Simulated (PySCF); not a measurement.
2-(furan-2-yl)-1,3,4-oxadiazole (C6H4N2O2), SMILES c1coc(-c2nnco2)c1.

Coordinates come from a PBE0-D3(BJ)/def2-SVP optimisation. One conformer was computed; it need not be the lowest.

Two levels are set side by side: TDA-PBE/def2-SVPD (PySCF) and TDA-B3LYP/def2-SVPD (PySCF). Vertical, same geometry. The lowest singlet is HOMO−1→LUMO 99 % with PBE and HOMO−1→LUMO 98 % with the other functional; states are paired by order. Differences are taken from unrounded values.

```tsv
quantity	TDA-PBE
lowest singlet excitation (eV)	4.12
lowest triplet excitation (TDA) (eV)	3.13
first bright state (f over 0.05) (eV)	4.76
its oscillator strength	0.53
```

**Question.** These are the TDA-PBE values. What does TDA-B3LYP give? (The exact figures need the calculation; the answer reports its results.)

**Answer.** 
```tsv
quantity	TDA-B3LYP	TDA-PBE minus TDA-B3LYP
lowest singlet excitation (eV)	4.98	-0.86
lowest triplet excitation (TDA) (eV)	3.16	-0.03
first bright state (f over 0.05) (eV)	5.01	-0.25
its oscillator strength	0.74	-0.21
```

Functionals without exact exchange tend to place singlet excitations lower, as here. Differences between two approximate levels are no errors against the true value.

Rough cost on one machine, each run with all the roots and properties that it gave: TDA-B3LYP against TDA-PBE about 3 times.
